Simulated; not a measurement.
Pr V, configuration [Kr] 4d10 4f1 5s1 5p6 5f1 (not the ground configuration). Method: Dirac Kohn-Sham, AM05, spin-unpolarised, spherical densities, finite nucleus; open shells fill j = l - 1/2 first; Fermi nuclear charge, rms radius 4.8919 fm; computed with a radial shooting solver on a logarithmic mesh with Libxc functionals.

Unscreened Slater integrals over Kohn-Sham orbitals (cm^-1). Large and small components are both included. Empty in this configuration: 4f7/2.

| integral | value |
|---|---|
| F0(5f5/2,5f5/2) | 58524 |
| F2(5f5/2,5f5/2) | 30738 |
| F4(5f5/2,5f5/2) | 20554 |
| F0(5f5/2,4f5/2) | 77734 |
| F2(5f5/2,4f5/2) | 14144 |
| F4(5f5/2,4f5/2) | 6224.4 |
| G0(5f5/2,4f5/2) | 5350.3 |
| G2(5f5/2,4f5/2) | 5697.5 |
| G4(5f5/2,4f5/2) | 4195.7 |
| F0(5f5/2,5p3/2) | 72592 |
| F2(5f5/2,5p3/2) | 23585 |
| G2(5f5/2,5p3/2) | 11064 |
| G4(5f5/2,5p3/2) | 7761.2 |
| F0(5f5/2,5p1/2) | 72965 |
| G2(5f5/2,5p1/2) | 9496.5 |
| F0(5f5/2,4f7/2) | 77681 |
| F2(5f5/2,4f7/2) | 14211 |
| F4(5f5/2,4f7/2) | 6254.5 |
| G2(5f5/2,4f7/2) | 5685.4 |
| G4(5f5/2,4f7/2) | 4194.3 |
| G6(5f5/2,4f7/2) | 3194.2 |
| F0(4f5/2,4f5/2) | 222280 |
| F2(4f5/2,4f5/2) | 107170 |
| F4(4f5/2,4f5/2) | 67532 |
| F0(4f5/2,5p3/2) | 147070 |
| F2(4f5/2,5p3/2) | 53367 |
| G2(4f5/2,5p3/2) | 26537 |
| G4(4f5/2,5p3/2) | 21151 |
| F0(4f5/2,5p1/2) | 151810 |
| G2(4f5/2,5p1/2) | 29763 |
| F0(4f5/2,4f7/2) | 221540 |
| F2(4f5/2,4f7/2) | 106820 |
| F4(4f5/2,4f7/2) | 67312 |
| G2(4f5/2,4f7/2) | 106640 |
| G4(4f5/2,4f7/2) | 67205 |
| G6(4f5/2,4f7/2) | 48432 |
| F0(5p3/2,5p3/2) | 123710 |
| F2(5p3/2,5p3/2) | 67319 |
| F0(5p3/2,5p1/2) | 126100 |
| G2(5p3/2,5p1/2) | 68132 |
| F0(5p3/2,4f7/2) | 146880 |
| F2(5p3/2,4f7/2) | 53587 |
| G2(5p3/2,4f7/2) | 26869 |
| G4(5p3/2,4f7/2) | 21376 |
| F0(5p1/2,5p1/2) | 128700 |
| F0(5p1/2,4f7/2) | 151590 |
| G4(5p1/2,4f7/2) | 23643 |
| F0(4f7/2,4f7/2) | 220800 |
| F2(4f7/2,4f7/2) | 106470 |
| F4(4f7/2,4f7/2) | 67098 |
| F6(4f7/2,4f7/2) | 48354 |

Run time: the calculation behind this took 0.15 s of wall time on one thread (processor not recorded).
